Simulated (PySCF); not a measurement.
Unknowns

[PySCF 2.14.0 with density-fitted response routines: shielding tensors at PBE0/pcSseg-1 (GIAO); coordinates at the GFN2-xTB level; no solvent; non-relativistic; averaged over atoms made equivalent by symmetry, fast rotation or ring inversion; one conformer]

Chemical shifts δ = σref − σ; 1H (31.72 ppm) and 13C (186.93 ppm) vs TMS, all at this level. Splittings of carbon signals by F and P are missing where no couplings were computed. Where no couplings were computed, multiplicities follow the n + 1 count of equivalent neighbours, and m marks all less simple cases (inequivalent or close neighbours, rings, F or P nearby). Shifts are as computed. Against solution values, carbons near 30 ppm lie about +3 ppm off and those near 130 ppm about +5 ppm; carbons on Cl a further +6 ppm. Of 1309 compounds with measured shifts, 239 miss one by over three times the rms of a fit or turn the order of signals round; such compounds aren't used in these exercises. Carbons bonded to Cl come out too deshielded.

Problem. C$_{7}$H$_{10}$OSi. 1H NMR (300 MHz, computed): δ 7.24 (m, 2H), 6.25 (d, 2H), 3.99 (m, 2H), 3.77 (s, 2H), 1.23 (m, 2H). 13C{1H} NMR (computed): δ 155.8 (CH), 136.0 (CH), 73.3 (CH2), 58.0 (CH2), 14.4 (CH2). What is it?

Solution. SMILES C1=C[Si]2(C=C1)CCOC2. Rings plus π bonds: 4 (2 rings in the answer). 5 carbon signals for 7 carbons: some carbons are equivalent by symmetry or fast rotation. Carbon types of the structure: 4 × CH, 3 × CH2, which accounts for all hydrogens. δC 155.8, 136.0: alkene CH; as expected for a trigonal carbon in a double bond. δC 73.3: sp3 CH2 bonded to O; pulled downfield by the heteroatom. δC 58.0: sp3 CH2 bonded to O and Si; deshielded by the electronegative neighbour. δH 3.99: hydrogen on an sp3 CH2 bonded to O; its carbon carries O, hence the downfield position.

This is the structure that produced the data.

Problem. C$_{7}$H$_{10}$OSi. 1H NMR (600 MHz, computed): δ 6.88 (m, 1H), 5.99 (br s, 1H), 5.76 (s, 1H), 5.38 (br s, 1H), 5.02 (m, 1H), 4.66 (m, 1H), 4.56 (m, 2H), 1.98 (m, 2H). 13C{1H} NMR (computed): δ 172.0 (C), 154.3 (CH), 150.3 (C), 126.9 (CH2), 117.6 (CH), 100.1 (CH2), 17.8 (CH2). Give a structure.

Solution. `O(C=C)C1=CC(=C)[SiH2]C1`. Rings plus π bonds: 4 (1 ring in the answer). 7 carbon signals for 7 carbons: no two carbons are equivalent. Carbon types of the structure: 2 × C, 2 × CH, 3 × CH2, leaving 2 H on heteroatoms. δC 172.0, 154.3: alkene carbon bearing oxygen; an sp2 carbon further deshielded by the attached heteroatom. δC 150.3: fully substituted alkene carbon; the olefinic region. δC 126.9: terminal =CH2 carbon; the olefinic region. δC 117.6, 100.1: β carbon of an enol-ether or enamine type C=C.

This is the structure that produced the data.

Problem. C$_{4}$H$_{5}$ClF$_{2}$O$_{2}$. 1H NMR (600 MHz, computed): δ 3.71 (s, 3H), 2.94 (m, 1H), 2.83 (m, 1H). 13C{1H} NMR (computed): δ 139.9, 82.2, 56.9, 53.1. Give a structure.

Solution. `CO[C@]1(C(F)(F)Cl)CO1`. Rings plus π bonds: 1 (1 ring in the answer). 4 carbon signals for 4 carbons: no two carbons are equivalent. Carbon types of the structure: 2 × C, 1 × CH2, 1 × CH3, which accounts for all hydrogens. δC 139.9: fully substituted sp3 carbon bonded to Cl and 2 F; 3 electronegative neighbours deshield it. δC 82.2, 53.1: epoxide ring carbon. δC 56.9: methyl carbon bonded to O; the inductive effect lowers its shielding. δH 3.71: hydrogen on a methyl carbon bonded to O; its carbon carries O, which withdraws density.

The data come from this structure; uniqueness wasn't tested.

Time and hardware: 3 timed runs behind this (PBE0/pcSseg-1 NMR shielding; inputs of 14 to 19 atoms) took 48 to 94 s of wall time each, on one thread of Arm Neoverse N1. The hosts were shared with other jobs, which can slow a run.
